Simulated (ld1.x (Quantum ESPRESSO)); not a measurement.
## Logarithmic derivatives: Pb, PAW

lead (Pb), PAW, made with ld1.x (Quantum ESPRESSO) 7.5 (LDA (PZ), fully relativistic). Core [Xe] 4f14, reference 5d10 6s2 6p2. Waves: 6s (bound): rcut 1.95, rcutus 2.10 bohr; 6s channel at -0.45 Ry: rcut 1.95, rcutus 2.10 bohr; 6p (bound): rcut 2.55, rcutus 2.85 bohr; 6p channel at 2.45 Ry: rcut 2.55, rcutus 2.85 bohr; 5d (bound): rcut 1.40, rcutus 1.55 bohr; 5d channel at 0.05 Ry: rcut 1.40, rcutus 1.55 bohr. Local part: all-electron potential smoothed inside 1.20 bohr (lloc = -1). Core correction: Bessel-smoothed model core, default radius (core density twice the valence density). Augmentation charge: PSQ, inside the norm-conserving radii.

Open shells are filled in proportion to 2j + 1 (rel_dist='average').

The phase is arctan(r·u′/u) with u = r·R(r), unwrapped; energies in Ry, scanned from -4 to 5 Ry. A pole is an energy at which the radial function vanishes at the test radius. The pseudo phase is shifted by a multiple of π to meet the all-electron one at the reference energy, and phase errors are pseudo minus all-electron; the curves can meet again beyond the range given. Levels narrower than the energy grid can be missing from the lists of poles.

```tsv
channel	radius (bohr)	reference energy (Ry)	poles, all-electron	poles, pseudo	unbroken range about the reference energy with phases within 0.05 rad	phase error 1 Ry above the reference energy (rad)
s	3.12	-0.90	-0.37	-0.37, 4.97	the whole range	-0.000
p1/2	3.12	-0.35	0.58	0.58	the whole range	-0.001
p3/2	3.12	-0.24	1.03	1.03	below 3.7	-0.000
d3/2	3.12	-1.67	-1.64, 2.89	-1.64, 2.89	the whole range	+0.000
d5/2	3.12	-1.48	-1.43, 3.02	-1.43, 3.02	the whole range	+0.000
```

The ghost test of this file was not conclusive.

Phases in the p1/2 channel:

```
E (Ry)  all-electron  pseudo
 -4.00         1.397   1.397
 -3.76         1.390   1.390
 -3.52         1.383   1.382
 -3.28         1.374   1.374
 -3.04         1.364   1.364
 -2.80         1.353   1.352
 -2.56         1.339   1.338
 -2.32         1.322   1.321
 -2.08         1.300   1.300
 -1.84         1.273   1.272
 -1.60         1.234   1.234
 -1.36         1.178   1.177
 -1.12         1.084   1.083
 -0.88         0.900   0.899
 -0.64         0.433   0.433
 -0.40        -0.554  -0.554
 -0.16        -1.153  -1.153
  0.08        -1.381  -1.382
  0.32        -1.495  -1.495
  0.56        -1.565  -1.565
  0.80        -1.617  -1.617
  1.04        -1.659  -1.660
  1.28        -1.699  -1.700
  1.52        -1.740  -1.740
  1.76        -1.786  -1.787
  2.00        -1.845  -1.845
  2.24        -1.925  -1.925
  2.48        -2.050  -2.050
  2.72        -2.276  -2.276
  2.96        -2.737  -2.743
  3.20        -3.472  -3.487
  3.44        -4.001  -4.016
  3.68        -4.258  -4.271
  3.92        -4.394  -4.406
  4.16        -4.477  -4.489
  4.40        -4.533  -4.544
  4.64        -4.573  -4.585
  4.88        -4.604  -4.617
```

Time and hardware: the calculation behind this needed 2.9 s (wall time) on one thread (processor not recorded).
